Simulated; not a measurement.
Ts0.7+, configuration [Rn] 5f14 6d10 7s2 7p(up 3, down 1.3) (fractional occupations, a model configuration). Calculated with a radial shooting solver on a logarithmic mesh with Libxc functionals: scalar-relativistic Kohn-Sham, BLYP, spin-polarised, spherical densities, finite nucleus; Fermi nuclear charge, rms radius 6.13 fm (estimated from 0.836 A^(1/3) + 0.57 fm).

Normalised radial functions P(r) = r R(r), r in bohr:

```
   r/bohr * 6d down, o 7p up (the largest magnitude, 0.909, reaches the edge; | marks zero, & curves that meet)
0.0005042                             &
0.0008083                             &
 0.001296                             &
 0.002077                             &
 0.003331                             &
 0.005382                             *o
 0.008629                             * o
  0.01383                             |*o
  0.02218                             | *o
  0.03556                             |o   *
  0.05746                           o |       *
  0.09212                          o  |    *
   0.1477                     *       |  o
   0.2368                      *      |  o
   0.3796                      o      |             *
   0.6135                             |   &
   0.9835  *                          |       o
    1.577     *           o           |
    2.528        o             *      |
    4.053                   o        *|
    6.549                           o *
```

6d down: eigenvalue -36.478 eV, 3 radial nodes at r = 0.112, 0.281, 0.645 bohr, <r> = 1.34 bohr, 90 % of the charge inside 1.96 bohr. 7p up: eigenvalue -11.351 eV, 5 radial nodes at r = 0.0425, 0.120, 0.266, 0.549, 1.22 bohr, <r> = 2.73 bohr, 90 % of the charge inside 3.99 bohr.

Timing: the calculation behind this took 0.47 s of wall time on one thread (processor not recorded).
